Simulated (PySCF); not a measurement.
# Electron correlation in Rn⁷⁰⁺ (radon, charge +70)

[Ne] 3s2 3p4, high-spin 3P determinant. All numbers are calculated (PySCF 2.14, the spin-free X2C one-electron Hamiltonian (Gaussian nucleus), in an uncontracted even-tempered set (17 s from 21 bohr⁻², ratio 2.5; 13 p from 28 bohr⁻², ratio 2.5; 4 d from 110 bohr⁻², ratio 2.7; 4 f from 170 bohr⁻², ratio 2.7)). Frozen: 1s2; 14 electrons correlated; the 20 highest virtual orbitals of each spin left out.

| level | correlation energy (mhartree) |
| --- | --- |
| CCSD | -647.12 |
| (T) | -0.43 |
| CCSD(T) | -647.55 |

Diagnostics: T1 = 0.00019, D1 = 0.0009, largest double amplitude 0.011.

Spin-orbit coupling is strong in this species (close to jj coupling), so the high-spin LS determinant is a model state, not a physical level.

Cost of the coupled-cluster step: about 21 core-seconds, for 14 correlated electrons.

Iterations:

```
CC2 = 0
CCSD nocc = (np.int64(8), np.int64(6)), nmo = (83, 83)
frozen orbitals [[0, 84, 85, 86, 87, 88, 89, 90, 91, 92, 93, 94, 95, 96, 97, 98, 99, 100, 101, 102, 103], [0, 84, 85, 86, 87, 88, 89, 90, 91, 92, 93, 94, 95, 96, 97, 98, 99, 100, 101, 102, 103]]
max_cycle = 100
direct = 0
conv_tol = 1e-08
conv_tol_normt = 1e-06
diis_space = 8
diis_start_cycle = 0
Init t2, MP2 energy = -0.637513671137643
Init E_corr(UCCSD) = -0.637513671137646
cycle = 1  E_corr(UCCSD) = -0.645998421538457  dE = -0.0084847504  norm(t1,t2) = 0.0032439
cycle = 2  E_corr(UCCSD) = -0.646995290396165  dE = -0.000996868858  norm(t1,t2) = 0.000391433
cycle = 3  E_corr(UCCSD) = -0.647119940991022  dE = -0.000124650595  norm(t1,t2) = 5.09287e-05
cycle = 4  E_corr(UCCSD) = -0.647119192564151  dE = 7.48426871e-07  norm(t1,t2) = 1.35799e-06
cycle = 5  E_corr(UCCSD) = -0.647119191105807  dE = 1.458344e-09  norm(t1,t2) = 2.84414e-08
UCCSD converged
E(UCCSD) = -17580.70492470065  E_corr = -0.6471191911058066
UCCSD(T) correction = -0.000432067133405434
```

At this charge the one-electron X2C treatment keeps the bare 1/r₁₂, with no two-electron picture change or Breit term. The effect here is smaller than on the frozen 1s shell; and a scalar Hamiltonian misses the large spin-orbit splitting of the p shells, which matters for ns² → np² pairs.

Spin-orbit coupling is strong in this species, so the high-spin LS determinant is a model state.
